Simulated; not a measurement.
C2H9NSSi can be A, `CC(S)N[SiH3]`, or B, `C[Si](C)(N)S`.

Program: an electronic-structure code. Geometries: PBE0-D4/def2-TZVP. ΔE: electronic, gas phase. CCSD(T)/CBS is the MP2 limit (def2-TZVPP, def2-QZVPP) plus CCSD(T) − MP2 in def2-TZVPP, frozen cores. Functionals use def2-TZVPP. B3LYP here is the variant with VWN-RPA as its local correlation; programs differ in this. Each species was taken in one conformer, which may not be the lowest.

Question: Which isomer does CCSD(T)/CBS put lower? Give the gap. (Best estimate.)

Answer: Computed: B, by 233.4 kJ/mol.

Question: Give E(B) − E(A) in kJ/mol with CCSD(T)/def2-TZVPP, PBE0-D4, MP2/def2-TZVPP, B3LYP, ωB97M-V, r2SCAN-D4, PBE-D4. (An estimate is asked.)

Answer: Computed: CCSD(T)/def2-TZVPP -227.5, PBE0-D4 -234.3, MP2/def2-TZVPP -235.4, B3LYP -227.1, ωB97M-V -236.3, r2SCAN-D4 -239.8, PBE-D4 -228.6. None reverses the order clearly.

Largest T1 diagnostic: 0.011.

From PBE to PBE0 (25 % exact exchange), in def2-TZVPP and without D4, E(B) − E(A) moves by −5.5 kJ/mol.

Wall times of runs on species here (14 atoms): PBE-D4/def2-TZVPP single point (2 runs), 3 to 3.6 s each; CCSD(T)/def2-TZVPP single point (2 runs), 9 to 15 min each. They ran on 4 threads of AMD EPYC 7B13 or Arm Neoverse V1. The hosts were shared, and the program was a development build.
